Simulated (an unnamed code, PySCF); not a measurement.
Energy difference 3 R1 + R2 → 3 P1 + P2, each structure at its B3LYP-D3(BJ)/def2-TZVP stationary point, reached from a drawn start (curvature not checked).
P1, CH4 (SMILES C) (charge 0, multiplicity 1):
```tsv
atom	x (Å)	y (Å)	z (Å)
C	0.0000	0.0000	0.0000
H	0.6289	0.6289	0.6289
H	-0.6289	-0.6289	0.6289
H	0.6289	-0.6289	-0.6289
H	-0.6289	0.6289	-0.6289
```
R1, H2 (SMILES [H][H]) (charge 0, multiplicity 1):
```xyz
2

H      0.00000     0.00000     0.37199
H      0.00000     0.00000    -0.37199
```
P2, SiH4 (SMILES [SiH4]) (charge 0, multiplicity 1):
```json
[
 {"atom": "Si", "x (Å)": "0.0000", "y (Å)": "0.0000", "z (Å)": "0.0000"},
 {"atom": "H", "x (Å)": "0.8547", "y (Å)": "0.8547", "z (Å)": "0.8547"},
 {"atom": "H", "x (Å)": "-0.8547", "y (Å)": "-0.8547", "z (Å)": "0.8547"},
 {"atom": "H", "x (Å)": "-0.8547", "y (Å)": "0.8547", "z (Å)": "-0.8547"},
 {"atom": "H", "x (Å)": "0.8547", "y (Å)": "-0.8547", "z (Å)": "-0.8547"}
]
```
R2: C3H10Si (SMILES C[SiH](C)C), charge 0, multiplicity 1.

P less R. No zero-point or thermal terms.

Run with the unnamed code (Gaussian basis) for Hartree–Fock, density functionals and correlated methods; PySCF for the D3/D4 terms. All values are computed, each at the level named.

Question: What is the computed reaction energy (HF/cc-pV(T+d)Z)?

Answer: -1.50 eV

Question: What reaction energy does wB97X-V/def2-TZVPP give?

Answer: -0.89 eV

Question: Give the reaction energy at the level CAM-B3LYP-D4/def2-TZVPP.

Answer: -0.99 eV

The unnamed code is an electronic-structure program.
